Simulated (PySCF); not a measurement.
Species: Ti(CH2SiH3)4, C4H20Si4Ti (singlet state).
Cartesian coordinates in Å at the PBE0-D3(BJ)/def2-SVP level; atoms count from 1:
```xyz
29
C4H20Si4Ti angstrom
Ti     0.008   -0.015   -0.002
C      0.025   -0.040    2.046
Si    -1.651   -0.099    2.874
H      0.635   -0.923    2.318
H      0.577    0.868    2.357
H     -2.399    1.166    2.587
H     -2.463   -1.240    2.342
H     -1.566   -0.257    4.361
C      1.935   -0.023   -0.694
Si     2.954    1.502   -0.325
H      2.408   -0.922   -0.253
H      1.850   -0.182   -1.787
H      2.279    2.727   -0.857
H      3.102    1.669    1.156
H      4.328    1.443   -0.918
C     -0.945    1.676   -0.657
Si    -0.927    1.949   -2.508
H     -1.986    1.602   -0.288
H     -0.449    2.513   -0.128
H      0.479    1.986   -3.020
H     -1.632    0.820   -3.194
H     -1.597    3.225   -2.918
C     -0.986   -1.666   -0.696
Si    -0.424   -3.321   -0.029
H     -2.049   -1.488   -0.443
H     -0.884   -1.638   -1.798
H      1.019   -3.546   -0.367
H     -0.553   -3.357    1.462
H     -1.205   -4.469   -0.589
```

Theory: PBE0-D3(BJ)/def2-SVP geometry optimisation, gas phase (PySCF).

(1) Which atoms are bound to Ti1, and at what distances?

(2) List the angles at Ti1.

(3) What is the shape at Ti1?

(4) What are the other bond lengths?

(5) Give some angles away from the centre.

## Answers

(1) 4 atoms: C9 2.048 Å, C2 2.048 Å, C23 2.048 Å, C16 2.048 Å. The nearest atom not counted as bound is H25, at 2.57 Å (others tie with it).

(2) 
```json
{"angle": "C9–Ti1–C23", "degrees": "109.8", "distance of the outer atoms (Å)": "3.35"}
{"angle": "C2–Ti1–C16", "degrees": "109.5", "distance of the outer atoms (Å)": "3.35"}
{"angle": "C9–Ti1–C16", "degrees": "109.5", "distance of the outer atoms (Å)": "3.34"}
{"angle": "C2–Ti1–C23", "degrees": "109.4", "distance of the outer atoms (Å)": "3.34"}
{"angle": "C16–Ti1–C23", "degrees": "109.4", "distance of the outer atoms (Å)": "3.34"}
{"angle": "C2–Ti1–C9", "degrees": "109.3", "distance of the outer atoms (Å)": "3.34"}
```

(3) Tetrahedral: angles from 109.3° to 109.8°; τ4 = (360° − α − β)/141° = 1.00 with α and β the two widest (0 for a square, 1 for a tetrahedron).

(4) C2–Si3 and 3 like bonds 1.871 Å. (A selection.)

(5) Ti1–C2–Si3 115.8°, Ti1–C23–Si24 116.5°.

Charge 0, singlet. No frequency check.

Cost: the PBE0-D3(BJ)/def2-SVP geometry optimisation behind this (29 atoms in its input) took 12 min (wall time) on 2 threads of Intel Xeon Platinum 8259CL, with a peak memory of 1.9 GiB. The host was shared, so the time is rough.
